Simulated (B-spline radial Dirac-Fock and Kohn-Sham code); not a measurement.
# Auger decay of the M4 hole in Lr⁺

System: lawrencium as Lr⁺, 1s2 2s2 2p6 3s2 3p6 3d10 4s2 4p6 4d10 4f14 5s2 5p6 5d10 5f14 6s2 6p6 7s2.

The computed values come from an atomic code on a B-spline grid: a relativistic independent-particle model: LDA orbitals of the hole state, radiative multipoles to third order, Auger rates from the Coulomb interaction with a continuum orbital, Dirac-Fock energies. Kinetic energies are configuration averages from the vacuum level; the two-hole energies are estimated from single-hole states.

```
transition  kinetic energy (eV)  width (meV)  share (%)
   M4-M5O4                82.72          215        4.4
   M4-M5O6                254.7          257        5.2
   M4-N1N4               1744.5          125        2.6
   M4-N2N4               1961.8          113        2.3
   M4-N1N6               2256.8         87.3        1.8
   M4-N3N4               2405.1          203        4.1
   M4-N2N6               2470.7         79.6        1.6
   M4-N2N7               2490.1         49.9        1.0
   M4-N4N4               2735.5          193        3.9
   M4-N4N5               2813.2          371        7.6
   M4-N4N6               3252.6          243        5.0
   M4-N4N7               3270.2          282        5.8
   M4-N5N6               3327.4          300        6.1
   M4-N4O3               3633.5         51.5        1.1
   M4-N6N6               3763.4          297        6.1
   M4-N4O4               3768.7         69.6        1.4
   M4-N6N7               3783.5          843       17.2
   M4-N4O5               3785.8         78.8        1.6
   M4-N5O4               3845.8         52.2        1.1
   M4-N6O4               4283.2         38.0        0.8
   M4-N6O5               4300.8         59.7        1.2
   M4-N6O6               4454.5         64.9        1.3
   M4-N6O7               4456.9         99.0        2.0
   M4-N7O6               4475.5         78.3        1.6
```

The listed channels hold 87 % of the non-radiative rate. Summed by principal shells, of 4.90 eV in all: MNN 67.5 %, MNO 19.3 %, MMO 10.8 %, MOO 1.4 %, MNP 0.6 %, MMP 0.2 %.
